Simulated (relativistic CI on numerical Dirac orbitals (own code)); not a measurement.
## Calculated levels, Mt82+

Calculated at this level of theory: Dirac-Coulomb-Breit CI, KLI orbitals optimised for each configuration, model QED, unscaled Slater integrals (own radial code, finite nucleus).

Configuration list (outside the closed core [Ne]): 3s²3p⁶3d⁹, 3s²3p⁵3d¹⁰, 3s3p⁶3d¹⁰, 3s²3p⁶3d⁸4s, 3s²3p⁶3d⁸4p, 3s²3p⁶3d⁸4d, 3s²3p⁴3d¹⁰4s, 3s²3p⁵3d⁹4s, 3s²3p⁶3d⁸4f, 3s²3p⁶3d⁷4s², 3s²3p⁴3d¹⁰4p, 3s²3p⁵3d⁹4p, 3s²3p⁴3d¹⁰4d, 3s²3p⁶3d⁷4s4p, 3s3p⁵3d¹⁰4s, 3s²3p⁶3d⁷4s4d, 3s²3p⁵3d⁹4d, 3s²3p⁶3d⁸5s, 3s²3p⁶3d⁷4p², 3s²3p⁵3d⁸4s², 3s²3p⁵3d⁹4f, 3s²3p⁶3d⁸5p, 3s3p⁵3d¹⁰4p, 3s²3p⁶3d⁷4p4d, 3s3p⁶3d⁹4s, 3s²3p⁶3d⁸5d, 3s²3p⁵3d⁸4s4p, 3s²3p⁶3d⁸5f, 3s3p⁵3d¹⁰4d, 3s²3p⁶3d⁸5g, 3s²3p⁶3d⁷4d², 3s²3p⁵3d⁸4s4d, 3s²3p⁵3d⁸4p², 3s3p⁶3d⁹4p, 3p⁶3d¹⁰4s, 3s²3p⁴3d⁹4s². Levels of other configurations are missing.

The lowest level is 3s²3p⁶3d⁹ ²D5/2, with 100 % of that term; Hund's rules for 3s²3p⁶3d⁹ give ²D with J = 5/2, in agreement.

```
No.  Configuration  Term    J   E (eV)    %  Lifetime (s)         jj configuration (%)
  1      3s²3p⁶3d⁹    ²D  5/2     0.00  100                              3d5/2^5 (100)
  2      3s²3p⁶3d⁹    ²D  3/2   420.26  100      1.64e-09        3d3/2^3 3d5/2^6 (100)
  3     3s²3p⁵3d¹⁰   ²P°  3/2  1073.69  100      1.17e-13                3p3/2^3 (100)
  4     3s²3p⁵3d¹⁰   ²P°  1/2  3418.29  100      5.91e-15          3p1/2 3p3/2^4 (100)
  5    3s²3p⁶3d⁸4s    ⁴F  9/2  3841.98   82      6.42e-11             3d5/2^4 4s (100)
  6    3s²3p⁶3d⁸4s    ²F  7/2  3847.74   61      5.76e-12             3d5/2^4 4s (100)
  7    3s²3p⁶3d⁸4s    ²D  5/2  3859.17   48      1.78e-11             3d5/2^4 4s (100)
  8    3s²3p⁶3d⁸4s    ²D  3/2  3862.26   49      6.31e-12             3d5/2^4 4s (100)
  9      3s3p⁶3d¹⁰    ²S  1/2  3873.08   95      5.60e-15                      3s (95)
 10    3s²3p⁶3d⁸4s    ²S  1/2  3897.62   54      1.01e-13              3d5/2^4 4s (95)
 11    3s²3p⁶3d⁸4p   ⁴D°  7/2  4035.08   44      7.12e-12          3d5/2^4 4p1/2 (100)
 12    3s²3p⁶3d⁸4p   ²G°  9/2  4037.05   41      9.21e-12          3d5/2^4 4p1/2 (100)
 13    3s²3p⁶3d⁸4p   ²P°  3/2  4051.40   30      9.23e-12          3d5/2^4 4p1/2 (100)
 14    3s²3p⁶3d⁸4p   ²F°  5/2  4052.47   39      8.87e-12          3d5/2^4 4p1/2 (100)
 15    3s²3p⁶3d⁸4p   ²P°  1/2  4088.28   67      6.12e-12          3d5/2^4 4p1/2 (100)
 16    3s²3p⁶3d⁸4s    ⁴F  7/2  4262.56   76      1.38e-11     3d3/2^3 3d5/2^5 4s (100)
 17    3s²3p⁶3d⁸4s    ⁴F  5/2  4264.43   63      1.02e-11     3d3/2^3 3d5/2^5 4s (100)
 18    3s²3p⁶3d⁸4s    ⁴P  5/2  4279.06   49      1.10e-11     3d3/2^3 3d5/2^5 4s (100)
 19    3s²3p⁶3d⁸4s    ⁴P  3/2  4280.81   28      1.06e-11     3d3/2^3 3d5/2^5 4s (100)
 20    3s²3p⁶3d⁸4s    ²G  9/2  4284.65   82      1.14e-11     3d3/2^3 3d5/2^5 4s (100)
 21    3s²3p⁶3d⁸4s    ²G  7/2  4286.54   82      8.54e-12     3d3/2^3 3d5/2^5 4s (100)
 22    3s²3p⁶3d⁸4s    ⁴P  3/2  4289.38   64      1.00e-11     3d3/2^3 3d5/2^5 4s (100)
 23    3s²3p⁶3d⁸4s    ²P  1/2  4293.15   67      5.10e-12     3d3/2^3 3d5/2^5 4s (100)
 24    3s²3p⁶3d⁸4p   ⁴G°  7/2  4454.88   54      1.59e-13  3d3/2^3 3d5/2^5 4p1/2 (100)
 25    3s²3p⁶3d⁸4p   ⁴F°  5/2  4456.94   38      3.19e-14  3d3/2^3 3d5/2^5 4p1/2 (100)
 26    3s²3p⁶3d⁸4p   ²D°  3/2  4471.26   26      7.75e-14  3d3/2^3 3d5/2^5 4p1/2 (100)
 27    3s²3p⁶3d⁸4p   ²D°  5/2  4473.77   29      2.31e-14  3d3/2^3 3d5/2^5 4p1/2 (100)
 28    3s²3p⁶3d⁸4p   ²H°  9/2  4476.07   61      9.32e-12  3d3/2^3 3d5/2^5 4p1/2 (100)
 29    3s²3p⁶3d⁸4p   ⁴P°  1/2  4479.49   51      9.32e-12  3d3/2^3 3d5/2^5 4p1/2 (100)
 30    3s²3p⁶3d⁸4p   ²F°  7/2  4481.44   53      1.42e-14  3d3/2^3 3d5/2^5 4p1/2 (100)
```

Energies count from the lowest computed level; ° marks odd parity; lifetimes are radiative, by E1, M1, E2, M2 decay to levels of this space only. Filled j subshells are mostly left out of the jj labels.

The mean weight of the leading LS term, summed over parents, in these 30 levels is 61 %, and that of the leading jj configuration (from the same eigenvectors) 100 %, so jj coupling describes them better and the LS labels are nominal.

At this charge energies of transitions that change n are usually good to better than 1 %, and those within a shell (Δn = 0) to a few per cent.

LS names give the leading component of a level, which can be under half, so a name can repeat, a term be missing and a line seem to break the LS rules.

Time and hardware: the run behind this took 6.2 s on one thread (processor not recorded).
